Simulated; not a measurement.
Reactions of `CCC(N)=O`.

Isolated molecules relaxed with PBE0-D4/def2-TZVP; ΔE leaves out vibrations. CCSD(T)/CBS adds triple-zeta CCSD(T) − MP2 to the extrapolated MP2 energy (def2 sets, frozen cores). This one scheme is used for every species. DFT in def2-TZVPP. def2 core potentials past Kr. For Te outer-core shells are correlated without core-valence functions, which leaves a few kJ/mol of doubt a bond. Each species was taken in one conformer, which may not be the lowest.

```json
{"reaction": "`CCC(N)=O` + `C[SiH2][TeH]` → `CC[SiH2][TeH]` + `CC(N)=O`", "CCSD(T)/CBS(def2) (kJ/mol)": "?"}
{"reaction": "`CCC(N)=O` + HCl → `NC(=O)CCl` + CH₄", "CCSD(T)/CBS(def2) (kJ/mol)": "17"}
{"reaction": "`CCC(N)=O` + `NN` → `CCNN` + `NC=O`", "CCSD(T)/CBS(def2) (kJ/mol)": "?"}
{"reaction": "`CCC(N)=O` + `CC(C)C` → `CC(C)(C)C(N)=O` + `CC`", "CCSD(T)/CBS(def2) (kJ/mol)": "-1"}
{"reaction": "`CCC(N)=O` + `OCS` → `COCS` + `CC(N)=O`", "CCSD(T)/CBS(def2) (kJ/mol)": "30"}
{"reaction": "`CCC(N)=O` + `CCO` → `CCOC(=O)CC` + NH₃", "CCSD(T)/CBS(def2) (kJ/mol)": "-19"}
{"reaction": "`CCC(N)=O` + `OBF` → `CCOBF` + `NC=O`", "CCSD(T)/CBS(def2) (kJ/mol)": "67"}
{"reaction": "`CCC(N)=O` + H₂ → `CCC=O` + NH₃", "CCSD(T)/CBS(def2) (kJ/mol)": "11"}
```

Task: Fill in the missing values. (An estimate is asked.)

Result: The calculation gave: `CCC(N)=O` + `C[SiH2][TeH]` → `CC[SiH2][TeH]` + `CC(N)=O`: +9.0 kJ/mol; `CCC(N)=O` + `NN` → `CCNN` + `NC=O`: +41.4 kJ/mol.

Largest T1 diagnostic: 0.016, for `NC=O`.

Wall-clock times of runs on species here (2 to 18 atoms): PBE0-D4/def2-TZVPP single point (22 runs), 0.05 to 8.5 s each on 2 to 4 threads, plus one NVIDIA H100 GPU for 2 of the runs; PBE0-D4/def2-TZVP vibrational analysis (18 runs), 0.15 s to 3.4 min each on 2 to 4 threads. They ran on various AMD EPYC, Arm Neoverse and Intel Xeon processors (where recorded). Some hosts and some GPUs were shared, so the times are rough. The program was a development build.
